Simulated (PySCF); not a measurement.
A PySCF script (with the pyscf-properties extension) for the NMR shieldings of `[P@]1(CC=C)(=S)C[C@@H]1[SiH3]`, C5H11PSSi, on a GFN2-xTB geometry:

```python
import basis_set_exchange as bse
import numpy as np
from pyscf import gto, dft
from pyscf.prop import nmr

atoms = """
C    -2.513483    0.288925    1.213302
C    -2.209580   -0.123348   -0.005502
C    -1.394120   -1.332184   -0.287362
P     0.409801   -0.965166   -0.570220
S     1.544279   -2.447337   -1.103823
C     0.641585    0.755021   -1.101300
C     0.928976    0.482338    0.398697
Si    2.710873    0.625932    1.015552
H    -3.099493    1.175293    1.385168
H    -2.194663   -0.251729    2.089998
H    -2.544717    0.433068   -0.870775
H    -1.410513   -2.042022    0.546090
H    -1.727806   -1.851075   -1.191456
H     1.507894    0.947598   -1.722426
H    -0.201179    1.392070   -1.335065
H     0.166231    0.879619    1.061927
H     3.006593    2.059933    1.066202
H     2.757682    0.026859    2.348284
H     3.611837   -0.044545    0.085576
"""
names = dict.fromkeys(["C", "P", "S", "Si", "H"], "pcSseg-1")
basis = {el: gto.basis.parse(bse.get_basis(n, elements=[el], fmt="nwchem")) for el, n in names.items()}
mol = gto.M(atom=atoms, basis=basis, charge=0, verbose=0)
mf = dft.RKS(mol, xc="PBE0")
mf.grids.level = 2
mf.grids.alignment = dft.numint.BLKSIZE   # the property module wants whole blocks of grid points
mf.conv_tol = 1e-9
mf.kernel()

calc = nmr.RKS(mf)   # GIAO
C = mf.mo_coeff
Co = C[:, mf.mo_occ > 0]
resp = mf.gen_response(singlet=True, hermi=2)
def vind(x):   # induced exchange potential for any number of trial vectors
    d = np.einsum("pi,xij,qj->xpq", C, 2 * x.reshape(-1, C.shape[1], Co.shape[1]), Co, optimize=True)
    return np.einsum("xpq,pi,qj->xij", resp(d - d.transpose(0, 2, 1)), C, Co, optimize=True).ravel()
mo1, _ = nmr.rhf.solve_mo1(calc, with_cphf=vind)
sigma = calc.kernel(mo1)
for i, s in enumerate(sigma):   # ppm
    print("%2d %-2s %9.2f" % (i, mol.atom_pure_symbol(i), np.trace(s) / 3))
```

**Question.** What does it print?

**Answer.** 
```
 0 C      57.21
 1 C      50.08
 2 C     142.91
 3 P     405.47
 4 S     823.57
 5 C     170.59
 6 C     184.11
 7 Si    420.51
 8 H      26.20
 9 H      26.31
10 H      25.92
11 H      28.62
12 H      28.53
13 H      30.88
14 H      30.37
15 H      30.63
16 H      27.68
17 H      27.65
18 H      27.65
```

These numbers come from an equivalent density-fitted implementation of the same equations, which agrees with the script to about 0.01 ppm for H and up to a few tenths of a ppm for heavy atoms, so last digits may differ.

**Question.** Turn these shieldings into chemical shifts. References, each an isolated molecule treated in the same way: TMS for ¹³C (σref 186.93) and ²⁹Si (σref 349.16) and ¹H (σref 31.72); ³¹P (σref 318.38) against H3PO4; CS2 for ³³S (σref 503.73).

**Answer.** Averaging equivalent atoms: C 1: 136.8; C 0: 129.7; C 2: 44.0; C 5: 16.3; C 6: 2.8; P 3: -87.1; S 4: -320; Si 7: -71.4; H 10: 5.80; H 8: 5.52; H 9: 5.40; H 16/17/18: 4.06; H 12: 3.19; H 11: 3.10; H 14: 1.35; H 15: 1.08; H 13: 0.84 ppm. Experimental scales use liquid or dissolved standards, which lie at an offset from isolated H3PO4.

Size and cost of the density-fitted run: 212 basis functions, 43 s wall time on 1 thread of an Arm Neoverse V1, shared host.
